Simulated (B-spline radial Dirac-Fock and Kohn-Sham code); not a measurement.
Electron momentum distribution of Sg⁸⁷⁺: Compton profiles

System: seaborgium as Sg⁸⁷⁺, 1s2 2s2 2p6 3s2 3p6 3d1 (predicted ground configuration).

The computed values come from an atomic code on a B-spline grid: the impulse approximation on relativistic Hartree-Fock (Dirac-Fock) wave functions, averaged over the configuration. pz is in atomic units of momentum; subshell profiles are per electron, for a selection of subshells; open shells are spread over both j values by their weights.

| pz | J total | J 3p1/2 | J 3p3/2 | J 3d3/2 | J 3d5/2 |
| --- | --- | --- | --- | --- | --- |
| 0 | 0.3975 | 0.0254 | 0.0290 | 0.0186 | 0.0193 |
| 1 | 0.3966 | 0.0254 | 0.0290 | 0.0186 | 0.0193 |
| 1.2 | 0.3962 | 0.0254 | 0.0290 | 0.0186 | 0.0193 |
| 1.4 | 0.3957 | 0.0254 | 0.0290 | 0.0186 | 0.0193 |
| 1.6 | 0.3952 | 0.0254 | 0.0290 | 0.0186 | 0.0193 |
| 1.8 | 0.3946 | 0.0254 | 0.0290 | 0.0186 | 0.0193 |
| 2 | 0.3939 | 0.0254 | 0.0290 | 0.0186 | 0.0193 |
| 2.5 | 0.3918 | 0.0254 | 0.0290 | 0.0186 | 0.0193 |
| 3 | 0.3893 | 0.0253 | 0.0290 | 0.0186 | 0.0193 |
| 4 | 0.3828 | 0.0253 | 0.0288 | 0.0186 | 0.0193 |
| 5 | 0.3744 | 0.0251 | 0.0285 | 0.0186 | 0.0193 |
| 7 | 0.3522 | 0.0244 | 0.0273 | 0.0185 | 0.0193 |
| 10 | 0.3077 | 0.0222 | 0.0234 | 0.0183 | 0.0190 |
| 15 | 0.2237 | 0.0156 | 0.0139 | 0.0166 | 0.0170 |
| 20 | 0.1567 | 0.00859 | 0.00613 | 0.0133 | 0.0132 |
| 30 | 0.08930 | 0.00181 | 0.00163 | 0.00595 | 0.00551 |
| 40 | 0.05743 | 0.00100 | 0.00151 | 0.00211 | 0.00180 |
| 60 | 0.02448 | 0.000788 | 0.000687 | 0.000254 | 0.000184 |
| 100 | 0.006826 | 0.000188 | 7.20e-05 | 8.51e-06 | 4.50e-06 |

J(0) = 0.3975. The 3p3/2 subshell gives the largest part, 29 %.

Mean momentum ⟨p⟩ by subshell (a.u.): 1s1/2 152, 2s1/2 54.0, 2p1/2 68.9, 2p3/2 49.5, 3s1/2 27.4, 3p1/2 32.3, 3p3/2 26.7, 3d3/2 31.6, 3d5/2 30.2.
